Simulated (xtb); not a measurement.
A geometry relaxed with GFN2-xTB (xtb 6.7.1), charge 0, multiplicity 2:

```xyz
9

Si     1.9102     0.1280     0.0661
B     -0.0052     0.0659     0.0639
Si    -1.9137    -0.0838    -0.0230
H      2.4231    -0.8493    -0.9143
H      2.5767    -0.2087     1.3423
H      2.5212     1.4213    -0.3086
H     -2.5972    -0.4595     1.2330
H     -2.6460     1.1227    -0.4643
H     -2.2691    -1.1365    -0.9951
```

Write the SMILES and the bond lengths and angles.

`[SiH3][B][SiH3]`
Bonds (Å): Si1–B2 1.916, Si1–H4 1.476, Si1–H5 1.479, Si1–H6 1.479, B2–Si3 1.916, Si3–H7 1.478, Si3–H8 1.479, Si3–H9 1.476. Angles (°): B2–Si1–H4 109.0, B2–Si1–H5 116.4, B2–Si1–H6 116.2, H4–Si1–H5 105.4, H4–Si1–H6 105.5, H5–Si1–H6 103.4, Si1–B2–Si3 176.4, B2–Si3–H7 116.2, B2–Si3–H8 116.3, B2–Si3–H9 109.0, H7–Si3–H8 103.4, H7–Si3–H9 105.5, H8–Si3–H9 105.4.
